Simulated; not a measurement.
Results of a calculation; reference values are marked as such.
Coulomb parameter of the 5f shell of the mendelevium ion Md3+ in the model configuration [Rn] 5f11 6d1, as a second difference U = [E(n + 1) + E(n - 1) - 2 E(n)] / (1)^2 with all orbitals relaxed. "Bare": the charge of the atom changes with n. "Screened": the 6d shell takes up the change at fixed total charge, which measures U(5f,5f) + U(6d,6d) - 2 U(5f,6d). Level of theory: scalar-relativistic Kohn-Sham, r2SCAN, spin-unpolarised, spherical densities, finite nucleus; meta-GGA in the generalised Kohn-Sham scheme; Fermi nuclear charge, rms radius 5.89 fm (estimated from 0.836 A^(1/3) + 0.57 fm) (a radial shooting solver on a logarithmic mesh with Libxc functionals).

start: configuration [Rn] 5f11 6d1; E - E(n) (eV) 0.000
bare +1: configuration [Rn] 5f12 6d1; E - E(n) (eV) -33.000
bare -1: configuration [Rn] 5f10 6d1; E - E(n) (eV) 49.553
screened +1: configuration [Rn] 5f12; E - E(n) (eV) -14.509
screened -1: configuration [Rn] 5f10 6d2; E - E(n) (eV) 17.828

U(bare) = 16.554 eV, U(screened by 6d) = 3.320 eV, against the Slater integral F0(5f,5f) = 24.654 eV with frozen orbitals.

Cost: 5 timed runs behind this needed 0.33 to 0.35 s of wall time each (median 0.35 s), on one thread (processor not recorded).
